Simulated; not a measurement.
Reactions of C₂H₇NSi₂, SMILES `NC#C[SiH2][SiH3]`.

Isolated molecules relaxed with PBE0-D4/def2-TZVP; ΔE leaves out vibrations. CBS: MP2 limit from def2 TZ/QZ plus the TZ coupled-cluster correction, frozen cores. This one scheme is used for every species, atoms too. Functionals use def2-TZVPP. B3LYP here is the variant with VWN-RPA as its local correlation; programs differ in this. Open shells (•) are unrestricted, without spin–orbit coupling. Spin–orbit coupling would lower the free atoms: a little for C, Si. One conformer a species, not always the lowest.

```tsv
reaction	ωB97X-V (kcal/mol)	B2PLYP (kcal/mol)	B3LYP-D4 (kcal/mol)
`NC#C[SiH2][SiH3]` → `NC#C[SiH3]` + `[SiH2]`	59.6	55.4	56.3
`NC#C[SiH2][SiH3]` → `NC1=C[SiH]1[SiH3]`	0.1	3.9	2.9
`NC#C[SiH2][SiH3]` + `BO[SiH2]S` → `[SiH3][SiH2]O[SiH2]S` + `BC#CN`	-1.6	-1.3	-4.2
`NC#C[SiH2][SiH3]` + `BNCC` → `BN([SiH3])CC` + `NC#C[SiH3]`	-6.8	-7.2	-6.8
`NC#C[SiH2][SiH3]` → `[SiH3]/N=C1\C[SiH2]1`	4.0	6.6	5.7
`NC#C[SiH2][SiH3]` + `OCF` → `FCO[SiH2][SiH3]` + `C#CN`	-7.3	-6.5	-6.8
`NC#C[SiH2][SiH3]` → 2 C• + 7 H• + N• + 2 Si•	1012.3	996.9	1010.3
`NC#C[SiH2][SiH3]` + `O[SiH](O)S` → `O[SiH](O)S[SiH3]` + `NC#C[SiH3]`	-14.3	-14.6	-14.1
`NC#C[SiH2][SiH3]` → `CC1=N[SiH2][SiH2]1`	-24.7	-20.3	-20.8
`NC#C[SiH2][SiH3]` + H₂ → `NC#C[SiH3]` + SiH₄	-4.8	-6.2	-4.4
```

Question: Give the CCSD(T)/CBS values in the same order. (Estimate.)

Answer: Computed: 56.9, 2.3, -0.4, -7.8, 5.7, -6.9, 1005.3, -14.9, -23.2, -4.3 kcal/mol.

Largest T1 diagnostic: 0.015, for `BC#CN`.

Wall times of runs on species here (2 to 15 atoms): PBE0-D4/def2-TZVPP single point (18 runs), 0.05 to 7 s each; wB97X-V/def2-TZVPP single point (18 runs), 0.15 to 18 s each; PBE0-D4/def2-TZVP relaxation (18 runs), 0.15 to 99 s each; PBE0-D4/def2-TZVP vibrational analysis (13 runs), 0.15 s to 7.2 min each. They ran on 2 to 4 threads of various Arm Neoverse and Intel Xeon processors (where recorded). Some hosts were shared, so the times are rough. The program was a development build.
